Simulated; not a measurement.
Gas-phase electronic energies from the program, PBE0-D4/def2-TZVP geometries. CCSD(T)/CBS is the MP2 limit (def2-TZVPP, def2-QZVPP) plus CCSD(T) − MP2 in def2-TZVPP, frozen cores. Functionals use def2-TZVPP. def2 core potentials past Kr. For Ge, Te outer-core shells are correlated without core-valence functions, which leaves a few kJ/mol of doubt a bond. Scalar relativity is left out up to krypton. One conformer a species, not always the lowest.

Reaction (ligand exchange at a Ge–C bond): `N[CH]([SiH3])[GeH3]` + `[GeH3][TeH]` → `[GeH3][Te][GeH3]` + `NC[SiH3]`

| level | ΔE (kcal/mol) |
| --- | --- |
| r2SCAN-D4 | -20.6 |
| B2PLYP | -20.8 |

(1) What does CCSD(T)/CBS give? (Estimate.)

Largest T1 diagnostic among the species: 0.011.

Results:

(1) The program gave: -19.8 kcal/mol. The listed levels differ from it by -0.8, -1.0 kcal/mol.

In def2-TZVPP, CCSD(T) changes the Hartree–Fock value by +4.0 kcal/mol (the triples alone add +0.3 kcal/mol) and MP2 changes it by +2.6 kcal/mol.

CCSD(T)/CBS has its own doubt, a few kJ/mol and more with outer-core shells, so smaller differences from it don't rank the levels.

Wall-clock times of runs on species here (6 to 13 atoms): PBE0-D4/def2-TZVPP single point (4 runs), 1.9 to 3.9 s each; PBE0-D4/def2-TZVP vibrational analysis (3 runs), 58 s to 1.7 min each. They ran on 2 to 4 threads of Arm Neoverse V2 or Intel Xeon Platinum 8259CL (where recorded). Some hosts were shared with other jobs. The program was a development build.
